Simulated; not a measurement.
Born–Oppenheimer molecular dynamics of H$_{12}$O$_{4}$Si$_{5}$ (21 atoms, charge 0, multiplicity 1). It starts from a relaxed structure.

The calculation used an electronic-structure code, RHF/STO-3G.

```
ensemble        : NVT, Nosé–Hoover chain
time step       : 1 fs
steps asked     : 100
set temperature : 700 K
thermostat      : time constant 100 fs, chain length 3 (defaults)
seed            : 228267
```

Frames 10 fs apart, positions in Å, forces in eV/Å.

Velocities at 0 fs (Å/ps):

```
Si -6.88 7.87 -5.34
O 9.25 -6.51 -7.71
Si -0.92 -3.00 0.09
H 14.28 12.28 40.41
H 6.44 -26.08 4.49
H 18.67 27.88 33.98
O 12.21 6.21 -6.55
Si 2.79 0.84 3.38
H 7.54 -11.96 4.18
H -20.40 24.09 21.41
H 7.66 -10.54 16.17
O -1.92 -10.72 -7.63
Si 2.47 1.14 2.55
H -1.75 -28.80 -31.62
H -34.56 10.63 -4.74
H 4.25 -26.96 38.73
O -7.15 3.42 4.01
Si -5.53 -0.41 3.88
H 6.20 4.12 39.54
H -7.01 -15.15 11.54
H 26.88 -17.98 -17.06
```

```xyz
21
Properties=species:S:1:pos:R:3:forces:R:3 time_fs=0 energy_less_start_eV=0.000 T=700
Si -0.635 -0.517 0.177 0.00 0.00 0.00
O -0.540 -0.847 1.760 0.00 0.00 0.00
Si -0.879 0.120 3.052 0.00 0.00 0.00
H -2.280 0.346 3.170 0.00 0.00 0.00
H -0.417 -0.540 4.225 0.00 0.00 0.00
H -0.221 1.380 2.941 0.00 0.00 0.00
O 0.799 -0.094 -0.434 0.00 0.00 0.00
Si 2.178 -0.961 -0.669 0.00 0.00 0.00
H 1.944 -2.092 -1.503 0.00 0.00 0.00
H 3.137 -0.114 -1.290 0.00 0.00 0.00
H 2.702 -1.427 0.573 0.00 0.00 0.00
O -1.653 0.725 -0.011 0.00 0.00 0.00
Si -2.218 1.456 -1.375 0.00 0.00 0.00
H -3.281 0.696 -1.943 0.00 0.00 0.00
H -2.707 2.745 -1.020 0.00 0.00 0.00
H -1.194 1.598 -2.356 0.00 0.00 0.00
O -1.169 -1.844 -0.581 0.00 0.00 0.00
Si -1.781 -3.239 0.050 0.00 0.00 0.00
H -0.773 -3.976 0.735 0.00 0.00 0.00
H -2.846 -2.973 0.959 0.00 0.00 0.00
H -2.278 -4.026 -1.026 0.00 0.00 0.00
21
Properties=species:S:1:pos:R:3:forces:R:3 time_fs=10 energy_less_start_eV=0.969 T=313
Si -0.661 -0.464 0.122 3.60 -2.86 0.66
O -0.464 -0.881 1.705 -1.11 2.09 0.98
Si -0.869 0.089 3.060 -0.07 -2.35 -0.73
H -2.231 0.397 3.369 -0.01 -0.29 -0.74
H -0.408 -0.709 4.115 0.16 -0.29 0.71
H -0.191 1.282 3.147 0.88 1.40 -0.40
O 0.855 -0.036 -0.480 -2.76 -0.65 0.72
Si 2.213 -0.959 -0.629 0.15 1.22 -0.46
H 2.055 -2.083 -1.471 -0.10 -0.15 -0.36
H 3.119 0.014 -1.166 0.25 -0.65 -0.06
H 2.713 -1.440 0.590 0.14 -0.16 0.69
O -1.704 0.659 -0.074 -1.18 1.71 1.74
Si -2.213 1.460 -1.359 1.87 0.00 -2.05
H -3.072 0.645 -2.065 -1.19 -0.72 -0.77
H -2.862 2.662 -1.083 -0.13 0.87 0.38
H -1.016 1.560 -2.188 -0.95 0.68 0.27
O -1.245 -1.820 -0.543 -0.15 -0.56 -0.29
Si -1.823 -3.246 0.092 0.51 1.59 -0.06
H -0.865 -3.818 0.923 0.80 -0.56 0.52
H -2.971 -3.091 0.916 -0.29 0.15 -0.29
H -2.040 -4.097 -1.000 -0.41 -0.48 -0.45
21
Properties=species:S:1:pos:R:3:forces:R:3 time_fs=20 energy_less_start_eV=0.859 T=366
Si -0.601 -0.490 0.093 -3.56 -0.44 2.42
O -0.442 -0.813 1.695 0.28 -0.20 -0.90
Si -0.828 0.018 3.060 -1.75 -1.23 -1.67
H -2.254 0.259 3.038 0.61 0.08 0.42
H -0.459 -0.774 4.147 0.15 -0.35 0.82
H -0.127 1.189 3.037 0.85 1.87 0.38
O 0.796 -0.015 -0.499 2.90 -0.91 -1.05
Si 2.249 -0.939 -0.591 -1.16 1.88 -0.99
H 2.084 -1.994 -1.509 -0.31 -0.57 -0.05
H 3.357 -0.189 -1.128 -0.69 0.18 0.37
H 2.617 -1.409 0.670 0.08 -0.40 0.81
O -1.795 0.665 -0.047 2.01 -0.94 0.41
Si -2.213 1.467 -1.407 2.37 2.02 -0.21
H -3.024 0.708 -2.204 -1.03 -1.03 -1.25
H -2.864 2.622 -0.993 -0.94 0.75 0.29
H -1.075 2.026 -2.171 -0.94 -1.10 0.61
O -1.322 -1.820 -0.521 1.09 0.25 -0.47
Si -1.840 -3.235 0.134 -0.82 1.00 -0.95
H -0.933 -3.740 1.050 0.63 -0.44 1.10
H -3.161 -3.087 0.631 0.05 0.10 0.59
H -1.982 -4.175 -0.891 0.19 -0.53 -0.69
21
Properties=species:S:1:pos:R:3:forces:R:3 time_fs=30 energy_less_start_eV=0.969 T=324
Si -0.621 -0.529 0.123 -0.07 2.02 -2.16
O -0.405 -0.750 1.653 1.23 -1.63 1.08
Si -0.789 -0.054 3.038 -2.37 1.44 0.41
H -2.213 0.219 2.979 0.63 -0.14 0.31
H -0.551 -0.758 4.229 0.41 -0.78 0.12
H -0.150 1.186 3.151 0.52 0.64 0.10
O 0.837 -0.044 -0.557 -2.33 0.06 0.42
Si 2.245 -0.895 -0.558 -0.24 -0.25 -0.15
H 1.993 -2.018 -1.384 0.54 -0.22 -0.42
H 3.383 -0.107 -0.974 -0.62 -0.30 0.09
H 2.431 -1.419 0.734 0.51 -0.12 0.58
O -1.792 0.641 -0.003 0.58 1.19 -2.78
Si -2.224 1.508 -1.465 2.03 -0.59 2.27
H -2.931 0.768 -2.414 -0.35 -0.81 -0.38
H -3.100 2.478 -0.953 -0.26 0.71 -0.09
H -1.093 2.114 -2.194 -0.92 -0.54 0.98
O -1.343 -1.817 -0.526 0.90 -0.69 -0.21
Si -1.861 -3.221 0.163 -0.56 0.54 0.01
H -1.133 -3.625 1.298 0.59 -0.09 0.28
H -3.190 -3.029 0.644 -0.07 -0.17 -0.28
H -1.782 -4.234 -0.820 -0.15 -0.27 -0.16
21
Properties=species:S:1:pos:R:3:forces:R:3 time_fs=40 energy_less_start_eV=0.315 T=599
Si -0.656 -0.512 0.101 0.62 0.71 -1.03
O -0.306 -0.767 1.651 -0.45 0.09 -0.42
Si -0.784 -0.081 3.045 0.16 0.22 1.59
H -2.195 0.187 3.161 0.42 -0.14 -0.33
H -0.432 -1.060 4.039 -0.19 0.47 -0.06
H -0.077 1.151 3.331 -0.32 -0.57 -0.30
O 0.778 -0.081 -0.604 -1.25 -0.52 0.13
Si 2.222 -0.877 -0.514 0.73 0.05 -0.01
H 2.294 -2.010 -1.391 -0.19 0.28 0.10
H 3.256 0.054 -0.874 -0.32 -0.26 0.01
H 2.516 -1.351 0.802 -0.17 0.06 -0.09
O -1.751 0.674 -0.096 -0.10 0.42 0.08
Si -2.228 1.520 -1.451 0.95 -0.82 -0.21
H -2.728 0.601 -2.449 0.15 0.42 0.36
H -3.257 2.467 -1.151 0.26 -0.14 0.17
H -1.044 2.165 -1.974 -0.72 -0.01 0.05
O -1.311 -1.846 -0.543 0.26 -0.18 0.06
Si -1.887 -3.205 0.195 0.19 -0.27 0.21
H -1.169 -3.440 1.422 -0.30 -0.05 -0.36
H -3.287 -3.084 0.507 0.41 0.00 -0.16
H -1.671 -4.313 -0.692 -0.16 0.24 0.24
21
Properties=species:S:1:pos:R:3:forces:R:3 time_fs=50 energy_less_start_eV=1.010 T=338
Si -0.683 -0.476 0.050 -0.64 -2.33 2.55
O -0.231 -0.782 1.634 -1.76 1.32 -0.66
Si -0.774 -0.114 3.085 2.10 -0.52 -0.42
H -2.179 0.119 3.133 0.04 0.11 -0.05
H -0.402 -1.186 3.991 -0.45 0.91 0.06
H 0.001 1.118 3.389 -1.07 -1.26 -0.27
O 0.673 -0.142 -0.653 3.73 -0.51 -1.28
Si 2.203 -0.857 -0.469 -0.72 1.24 -0.26
H 2.486 -1.910 -1.409 -0.53 0.08 0.43
H 3.085 0.201 -0.827 0.21 -0.03 0.15
H 2.522 -1.268 0.883 -0.41 0.04 -0.70
O -1.703 0.722 -0.177 0.26 -1.20 3.14
Si -2.212 1.512 -1.433 -1.85 1.00 -3.49
H -2.544 0.512 -2.474 0.18 1.26 0.81
H -3.328 2.415 -1.200 0.38 -0.97 0.24
H -1.196 2.377 -1.867 0.59 0.24 -0.53
O -1.260 -1.886 -0.558 -0.18 0.55 0.32
Si -1.906 -3.188 0.227 0.57 -1.00 0.23
H -1.271 -3.342 1.542 -0.84 0.10 -0.92
H -3.338 -3.101 0.301 0.36 0.22 0.31
H -1.642 -4.399 -0.528 0.03 0.75 0.33
21
Properties=species:S:1:pos:R:3:forces:R:3 time_fs=60 energy_less_start_eV=1.036 T=351
Si -0.705 -0.506 0.062 3.42 -0.68 -0.67
O -0.245 -0.731 1.591 -0.38 -0.01 1.81
Si -0.735 -0.183 3.096 0.68 1.87 0.14
H -2.108 0.105 3.021 -0.71 -0.02 -0.04
H -0.571 -1.003 4.279 0.32 -0.23 -1.14
H -0.102 1.118 3.447 -0.41 -1.54 -0.66
O 0.708 -0.229 -0.758 -3.21 1.07 0.41
Si 2.166 -0.791 -0.441 1.27 -2.02 0.82
H 2.356 -1.939 -1.292 0.46 0.49 0.15
H 3.083 0.254 -0.671 0.57 0.11 -0.15
H 2.318 -1.290 0.920 0.03 0.47 -0.76
O -1.658 0.735 -0.120 -1.02 1.35 -1.20
Si -2.204 1.547 -1.485 -2.67 -2.70 0.69
H -2.472 0.657 -2.645 0.38 0.75 1.44
H -3.498 2.031 -0.993 1.06 0.16 -0.79
H -1.350 2.510 -1.956 1.06 1.39 -0.17
O -1.221 -1.904 -0.553 -0.67 -0.54 0.56
Si -1.918 -3.175 0.251 -0.12 -0.38 0.90
H -1.626 -3.265 1.687 0.33 0.12 -1.25
H -3.330 -2.963 0.280 0.00 -0.30 -0.47
H -1.518 -4.402 -0.410 -0.39 0.62 0.37
21
Properties=species:S:1:pos:R:3:forces:R:3 time_fs=70 energy_less_start_eV=0.907 T=422
Si -0.643 -0.555 0.066 -2.11 2.47 -0.19
O -0.285 -0.680 1.619 0.89 -1.20 -1.91
Si -0.715 -0.228 3.081 0.50 1.28 1.21
H -2.088 0.005 2.987 -1.01 0.28 0.58
H -0.450 -1.226 4.092 0.03 0.41 -0.53
H -0.009 1.019 3.353 -0.51 -0.81 0.28
O 0.634 -0.268 -0.854 2.01 0.64 0.02
Si 2.164 -0.747 -0.409 -0.05 -1.72 0.25
H 2.555 -1.865 -1.217 -0.24 0.10 0.16
H 3.216 0.158 -0.556 0.14 1.12 -0.19
H 2.172 -1.176 0.971 0.03 0.19 -0.61
O -1.652 0.794 -0.104 0.77 -1.47 -0.89
Si -2.210 1.565 -1.513 -1.73 -2.34 1.56
H -2.304 0.683 -2.675 0.26 0.63 0.79
H -3.555 1.989 -1.146 0.75 -0.24 -0.47
H -1.498 2.706 -1.794 1.09 1.14 -0.45
O -1.215 -1.943 -0.519 0.03 0.56 0.12
Si -1.946 -3.157 0.277 -0.13 -1.21 0.14
H -1.629 -3.134 1.686 -0.38 -0.02 -0.51
H -3.334 -3.042 0.012 -0.34 -0.06 0.43
H -1.516 -4.410 -0.272 0.01 0.26 0.20
21
Properties=species:S:1:pos:R:3:forces:R:3 time_fs=80 energy_less_start_eV=0.815 T=480
Si -0.632 -0.533 0.051 -1.54 1.09 -2.42
O -0.286 -0.681 1.576 -0.11 0.62 0.55
Si -0.720 -0.246 3.083 1.21 -1.24 0.10
H -2.082 -0.041 3.362 -0.62 0.09 -0.30
H -0.247 -1.402 3.751 -0.27 -0.01 0.91
H 0.019 0.857 3.548 0.16 0.61 0.00
O 0.637 -0.270 -0.943 1.64 -0.45 1.08
Si 2.180 -0.727 -0.386 -1.22 0.69 -0.48
H 2.701 -1.823 -1.121 0.02 -0.10 -0.07
H 3.003 0.410 -0.529 0.43 0.16 -0.09
H 2.099 -1.044 0.998 0.27 -0.21 -0.03
O -1.616 0.784 -0.139 -0.56 -0.89 0.12
Si -2.216 1.560 -1.491 1.08 -0.48 0.20
H -1.975 0.754 -2.629 -0.12 -0.17 -0.31
H -3.586 1.951 -1.508 -0.09 -0.42 0.59
H -1.481 2.752 -1.647 0.25 0.45 -0.07
O -1.214 -1.956 -0.475 -0.41 0.62 -0.16
Si -1.995 -3.165 0.299 0.37 -0.21 0.30
H -1.800 -3.018 1.689 -0.16 -0.06 0.46
H -3.377 -3.195 0.035 -0.50 0.19 -0.17
H -1.456 -4.415 -0.076 0.17 -0.27 -0.21
21
Properties=species:S:1:pos:R:3:forces:R:3 time_fs=90 energy_less_start_eV=1.020 T=426
Si -0.662 -0.482 -0.027 2.73 -2.83 0.70
O -0.288 -0.658 1.544 -0.21 0.70 0.60
Si -0.701 -0.288 3.107 -0.80 -1.34 -1.23
H -2.080 -0.081 3.428 0.02 -0.05 -0.69
H -0.303 -1.370 3.910 0.25 -0.55 0.23
H -0.051 0.812 3.595 1.03 1.62 0.29
O 0.717 -0.291 -0.976 -3.00 -0.17 1.27
Si 2.181 -0.681 -0.378 1.47 0.77 -0.10
H 2.787 -1.760 -1.054 0.15 -0.16 -0.52
H 2.906 0.540 -0.529 0.51 -0.35 0.04
H 2.214 -1.046 0.977 -0.15 -0.07 0.66
O -1.615 0.732 -0.177 -1.57 1.37 0.09
Si -2.184 1.545 -1.468 1.35 1.48 0.45
H -1.797 0.865 -2.598 0.21 -0.81 -1.52
H -3.581 1.597 -1.424 -0.74 0.39 0.11
H -1.485 2.824 -1.524 -0.96 -0.57 0.13
O -1.239 -1.938 -0.437 -1.02 -0.58 -0.07
Si -2.044 -3.186 0.336 0.29 2.00 -1.01
H -2.104 -2.990 1.705 0.34 0.11 1.36
H -3.417 -3.219 -0.011 -0.12 -0.15 -0.60
H -1.380 -4.378 0.045 0.24 -0.82 -0.22
```

Of the whole run (100 fs, mean temperature of the second half 416 K): The conserved energy stayed within 1.3 meV per atom of its start (net change 1.3 meV per atom), so the integration is sound. The mean temperature of the second half is 41 % below the set value. A run of 0.1 ps of so small a system gives no equilibrium averages. Limits of this set-up: minimal basis.

Run time: 7.4 min on 1 thread of Intel(R) Xeon(R) Platinum 8488C (Sapphire Rapids) (shared host), peak memory 0.24 GiB.
